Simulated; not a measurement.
Reactions of `F[SiH]1CC1=S`.

Calculated with an electronic-structure code (gas phase, PBE0-D4/def2-TZVP geometries, no zero-point term in ΔE). CBS: MP2 limit from def2 TZ/QZ plus the TZ coupled-cluster correction, frozen cores. This one scheme is used for every species, atoms too. Open shells (•) are unrestricted, without spin–orbit coupling. Spin–orbit coupling would lower the free atoms: a little for C, F, S, Si. Each species was taken in one conformer, which may not be the lowest.

Task: Order these by ΔE at CCSD(T)/CBS, lowest first. (Estimate.)
A. `F[SiH]1CC1=S` + `NBS` → `S=C1C[SiH2]1` + `NB(F)S`
B. `F[SiH]1CC1=S` + H₂ → `S=C1C[SiH2]1` + H–F
C. `F[SiH]1CC1=S` → `FC1[SiH2]C1=S`
D. `F[SiH]1CC1=S` → 2 C• + F• + 3 H• + S• + Si•

Result: A (+0.4 kJ/mol), B (+98.8 kJ/mol), C (+231.9 kJ/mol), D (+3044.3 kJ/mol).

Largest T1 diagnostic: 0.017, for `FC1[SiH2]C1=S`.

Wall times of runs on species here: PBE0-D4/def2-TZVP vibrational analysis (6 runs), 0.15 s to 8.4 min each. They ran on 2 threads of various AMD EPYC, Arm Neoverse and Intel Xeon processors (where recorded). Some shared hosts; development build.
